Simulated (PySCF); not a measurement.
Computed with PySCF with PBE-D3(BJ)/def2-TZVP // B3LYP-D3(BJ)/def2-TZVP. Gas-phase values, no solvent. One relaxed conformer stands for a flexible species; it need not be the lowest. Excitations are Tamm–Dancoff values on a coarser integration grid. The basis has no diffuse functions, so Rydberg states are missing or too high.

Reference species (SMILES): `[CH+]1CC=CS1` (not the most basic site) (charge +1, multiplicity 1).

- T1 excitation (TDA) = 2.55 eV
- brightest of the four lowest singlets (TDA) = 4.16 eV
- S1 oscillator strength = 0.063
- hole reorganisation energy (four-point) = 0.453 eV

Changed species: `C1=CSC[CH+]1` (proton added at C3; the reference has proton added at C1).

Task: What does the change do to the T1 excitation (TDA), brightest of the four lowest singlets (TDA), S1 oscillator strength and hole reorganisation energy (four-point)?

Result: the T1 excitation (TDA) rises by 0.13 eV, to 2.68 eV; the brightest of the four lowest singlets (TDA) rises by 0.76 eV, to 4.92 eV; the S1 oscillator strength rises by 0.115, to 0.178; the hole reorganisation energy (four-point) falls by 0.200 eV, to 0.253 eV.
